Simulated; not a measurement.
The gradient vanishes at this geometry of Cl4HSi2.

```xyz
7

Cl    -2.2710     1.7861     0.0000
Si    -1.2659    -0.0063     0.0000
Cl    -2.6379    -1.5257     0.0000
Si     1.0525     0.0498     0.0000
Cl     3.1481     0.2337     0.0000
Cl     1.0851    -2.0700     0.0000
H      0.8891     1.5322     0.0000
```
Charge 0, spin multiplicity 2.

Problem. Is this stationary point a minimum or a saddle point for B3LYP (VWN5)/def2-TZVP, unrestricted? Give the evidence from the Hessian.

Solution. First-order saddle, 495i cm⁻¹. Vibrational wavenumbers (cm⁻¹): 495i, 40, 72, 89, 134, 142 (the lowest ones). The lowest imaginary mode moves mainly H7. Stepping along it and relaxing lowers the energy by 2.11 eV: the bonds are kept (that point against this one: Si–Si 2.38 against 2.32 Å; Cl–Si 2.06/2.07 against 2.05/2.10/2.12 Å; sorted bond angles differing by up to 66°; Cl–Si–Si–H torsions 59/178° against 0/180°; the planar four-coordinate silicon becomes tetrahedral), and the point group is then C1 (minimum). At the final point <S²> = 0.75.
